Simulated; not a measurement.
Consider the formal exchange of groups at a B–Al bond: `[CH3][AlH][BH]N` + `N[SiH3]` → `NB[SiH2]N` + `[CH3][AlH2]`.

Calculated with an electronic-structure code (gas phase, PBE0-D4/def2-TZVP geometries, no zero-point term in ΔE). CCSD(T)/CBS adds triple-zeta CCSD(T) − MP2 to the extrapolated MP2 energy (def2 sets, frozen cores). This one scheme is used for every species. DFT in def2-TZVPP. One conformer a species, not always the lowest.

`[CH3][AlH][BH]N`:

```xyz
11

C     1.584    1.700    0.044
Al    0.604    0.046    0.420
B    -1.221   -0.583   -0.512
N    -1.781   -1.796   -0.127
H     1.711    2.292    0.958
H     1.100    2.333   -0.703
H     2.596    1.474   -0.311
H     1.242   -0.921    1.535
H    -1.826    0.022   -1.359
H    -2.636   -2.165   -0.515
H    -1.374   -2.399    0.571
```

`N[SiH3]`:

Cartesian coordinates in Å:
```
N -0.723 0.692 0.368
Si 0.439 -0.475 -0.126
H -1.653 0.663 -0.017
H -0.435 1.644 0.530
H -0.188 -1.818 -0.019
H 0.954 -0.335 -1.522
H 1.607 -0.372 0.787
```

`NB[SiH2]N`:

Z-matrix (Å, degrees):
```
Si
B 1 2.022
N 1 1.737 2 116.7
H 1 1.493 2 110.1 3 120.1
H 1 1.499 2 108.9 3 -122.2
N 2 1.388 1 120.3 3 126.2
H 2 1.202 1 122.7 3 -53.2
H 3 1.008 1 118.8 2 -54.1
H 3 1.008 1 117.6 2 82.2
H 6 1.007 2 123.6 1 179.6
H 6 1.007 2 123.1 1 0.3
```

`[CH3][AlH2]`:

Z-matrix (Å, degrees):
```
C
Al 1 1.950
H 1 1.093 2 112.5
H 1 1.093 2 112.6 3 123.1
H 1 1.097 2 109.5 3 -118.4
H 2 1.590 1 120.6 3 29.8
H 2 1.590 1 120.6 3 -151.5
```

| level | ΔE (kcal/mol) |
| --- | --- |
| B97M-V | -5.7 |
| revPBE | -1.9 |
| HF/CBS(def2) | -1.7 |
| CCSD/CBS(def2) | -1.9 |

**Question.** What does CCSD(T)/CBS give? (Estimate.)

**Answer.** Computed: -1.9 kcal/mol. The listed levels differ from it by -3.8, 0.0, 0.2, 0.0 kcal/mol.

Largest T1 diagnostic among the species: 0.013.

Leaving LDA and LC-ωPBE aside and taking each functional with its dispersion term where it has one, the values, not all of them listed here, spread over 3.8 kcal/mol, from B97M-V to B2PLYP.

CCSD(T)/CBS has its own doubt, a few kJ/mol and more with outer-core shells, so smaller differences from it don't rank the levels.

Wall-clock times of runs on species here (7 to 11 atoms): PBE0-D4/def2-TZVPP single point (4 runs), 0.6 to 6 s each; LC-wPBE/def2-TZVPP single point (3 runs), 0.7 to 5.5 s each; B97M-V/def2-TZVPP single point (4 runs), 2 to 19 s each; PBE0-D4/def2-TZVP relaxation (4 runs), 4 s to 2.1 min each; PBE0-D4/def2-TZVP vibrational analysis (4 runs), 15 s to 4.4 min each; CCSD(T)/def2-TZVPP single point (4 runs), 3.6 s to 11 min each. They ran on 2 to 4 threads of Arm Neoverse N1 or Arm Neoverse V2 (where recorded). Some hosts were shared, so the times are rough. The program was a development build.
